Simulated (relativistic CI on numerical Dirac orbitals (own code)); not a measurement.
**Sg3+ (6d3) in a crystal field**

Calculated by Dirac-Coulomb-Breit CI, KLI orbitals optimised for each configuration, model QED (radiative potential, 1s self-energy scaled to tabulated hydrogen-like ionisation energies), valence Slater integrals scaled by 0.7, one configuration in a parametric crystal field (own radial code).

Field parameters in Wybourne normalisation: D3d B²₀ = −7Dσ, B⁴₀ = −14Dq − 21Dτ, B⁴₃ = −14√(10/7) Dq. The field is a parameter set, without covalency.

S is read from ⟨S²⟩ = S(S + 1).

Levels (cm⁻¹, degeneracy): 0 (2), 201 (2), 8679 (2), 9413 (2), 11279 (2), 11288 (2), 12021 (2), 18795 (2), 21640 (2), 22291 (2), 42645 (2), 43239 (2).

Problem. Which field gives this pattern?
A. D3d, 10Dq = 44000, Dσ = -110, Dτ = -370 cm⁻¹
B. D3d, 10Dq = 44000, Dσ = 330, Dτ = -370 cm⁻¹
C. D3d, 10Dq = 44000, Dσ = 980, Dτ = -370 cm⁻¹
D. D3d, 10Dq = 44000, Dσ = 550, Dτ = -370 cm⁻¹

Solution. D. D3d, 10Dq = 44000, Dσ = 550, Dτ = -370 cm⁻¹, ground level with S = 1.40.
